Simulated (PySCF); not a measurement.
A species of formula C10H14 has this rotational fingerprint, computed with PySCF, PBE0-D3(BJ)/def2-SVP geometry optimisation, gas phase:

```
Rotational constants : A = 2464, B = 789.6, C = 650.6 MHz
Dipole components    : |μa| = 0.25 D, |μb| = 0.00 D, |μc| = 0.08 D
Inertial defect      : -68.46 u·Å²
κ                    : -0.85
```

Problem. Which candidate fits, each taken in the one conformer that was computed?
A. `[CH:1]#[C:2][C@H:3]1[CH2:4][C:5]12[CH2:6][CH2:7][CH2:8][CH2:9][CH2:10]2` with C2–C3–C4–C5 110°, C3–C4–C5–C6 -110°, C4–C5–C6–C7 -89°, C5–C6–C7–C8 -54°
B. `[CH3:1][CH2:2][CH2:3][C:4]1=[CH:5][CH:6]=[CH:7][C:8]12[CH2:9][CH2:10]2` with C1–C2–C3–C4 65°, C2–C3–C4–C5 -90°
C. `[CH3:1][CH2:2][CH2:3][CH2:4][c:5]1[cH:6][cH:7][cH:8][cH:9][cH:10]1` with C1–C2–C3–C4 180°, C2–C3–C4–C5 -64°, C3–C4–C5–C6 100°
D. `CC(C)(C)c1ccccc1` (tert-butylbenzene)
E. `[CH2:1]=[C:2]1[CH:3]=[C:4]([CH2:5][CH3:6])[CH:7]=[C:8]1[CH2:9][CH3:10]` with C3–C4–C5–C6 -113°, C7–C8–C9–C10 100°
F. `C#C[C@@H]1C[C@H]2CC[C@@H]1CC2`

Solution. E. It is C=C1C=C(CC)C=C1CC, an asymmetric top, point group C1. The candidates at the same level (rigid rotor, commonest isotopes):

```csv
SMILES,A (MHz),B (MHz),C (MHz),μa (D),μb (D),μc (D),Δ (u·Å²),point group,rotor
C#C[C@H]1CC12CCCCC2,2809,877.8,764.7,1.09,0.19,0.15,-94.76,C1,asymmetric top
CCCCc1ccccc1,2517,712.4,679.3,0.30,0.07,0.02,-166.28,C1,near-prolate asymmetric top
C=C1C=C(CC)C=C1CC,2464,789.6,650.6,0.25,0.00,0.08,-68.46,C1,asymmetric top
C#C[C@@H]1C[C@H]2CC[C@@H]1CC2,2376,1085,1076,0.84,0.01,0.08,-209.07,C1,near-prolate asymmetric top
CC(C)(C)c1ccccc1,2562,951.9,818.8,0.40,0.02,0.00,-110.98,Cs,asymmetric top
CCCC1=CC=CC12CC2,1980,1097,831.6,0.01,1.14,0.03,-108.01,C1,asymmetric top
```

`CC(C)(C)c1ccccc1` has C 26 % too high; `CCCCc1ccccc1` has B 10 % too low; `C#C[C@H]1CC12CCCCC2` has C 18 % too high; `CCCC1=CC=CC12CC2` has B 39 % too high; `C#C[C@@H]1C[C@H]2CC[C@@H]1CC2` has C 65 % too high. No structure here is proved a minimum.

Run times: 6 timed runs behind this (PBE0-D3(BJ)/def2-SVP geometry optimisation; inputs of 24 atoms) took 1.7 to 6.8 min of wall time each (median 2.2 min), on one thread of various AMD EPYC and Arm Neoverse processors (where recorded). Some hosts were shared, so the times are rough.
